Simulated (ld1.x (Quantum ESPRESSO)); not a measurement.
## LDA (PZ) TM dataset for Ce, scalar-relativistic all-electron reference.

Input for ld1.x (Quantum ESPRESSO) 7.5:

```
&input
   title='Ce', zed=58., rel=1, dft='PZ', iswitch=3,
   config='[Xe] 4f1 5d1 6s2 6p0',
   nld=4, rlderiv=3.25, eminld=-5.0, emaxld=5.0, deld=0.02
 /
 &inputp
   pseudotype=2, tm=.true., lloc=-1, rcloc=1.35,
   nlcc=.false.,
   file_pseudopw='Ce.UPF', file_wfcaegen='ae.wfc', file_wfcncgen='nc.wfc', file_beta='beta', file_chi='chi'
 /
4
5S  1  0   2.00   0.00  1.85  1.85  0.0
5P  2  1   6.00   0.00  2.20  2.20  0.0
5D  3  2   1.00   0.00  3.00  3.00  0.0
4F  4  3   1.00   0.00  0.95  0.95  0.0
 &test
   configts(1)='4f1 5s2 5p6 5d1 6s2 6p0'
 /
```

Command:

```bash
ld1.x < Ce.in > Ce.out
```

Output (shortened: banner, matrices, multipoles, cross overlaps and the repeated all-electron block are left out):

```
[... start of the log left out ...]

      Wfc   5P  rcut= 2.202  Using Troullier-Martins method

      Wfc   5D  rcut= 2.973  Using Troullier-Martins method

      Wfc   4F  rcut= 0.941  Using Troullier-Martins method

       Warning: n=2, l=0 expected 1 nodes, found 2
       Setting wfc to zero for this iteration
       (This warning will only be printed once per wavefunction)

     ------------------- End of pseudopotential generation -------------------

     Computing logarithmic derivative in   3.26522

       Warning: n=2, l=1 expected 0 nodes, found 1
       Setting wfc to zero for this iteration
       (This warning will only be printed once per wavefunction)

       Warning: n=4, l=3 expected 0 nodes, found 1
       Setting wfc to zero for this iteration
       (This warning will only be printed once per wavefunction)

       Warning: n=1, l=0 expected 0 nodes, found 2
       Setting wfc to zero for this iteration
       (This warning will only be printed once per wavefunction)

     [... 2 repeated lines left out ...]
       (This warning will only be printed once per wavefunction)

 %%%%%%%%%%%%%%%%%%%%%%%%%%%%%%%%%%%%%%%%%%%%%%%%%%%%%%%%%%%%%%%%%%%%%%%%%%%%%%
     Error in routine run_pseudo (1):
     Errors in PS-KS equation
 %%%%%%%%%%%%%%%%%%%%%%%%%%%%%%%%%%%%%%%%%%%%%%%%%%%%%%%%%%%%%%%%%%%%%%%%%%%%%%

     stopping ...
```

The run stopped because the pseudo-atom solver did not find the valence states with the expected number of nodes, which is the usual sign of a ghost state.

The run took about 0.64 s on one core of a shared server CPU.
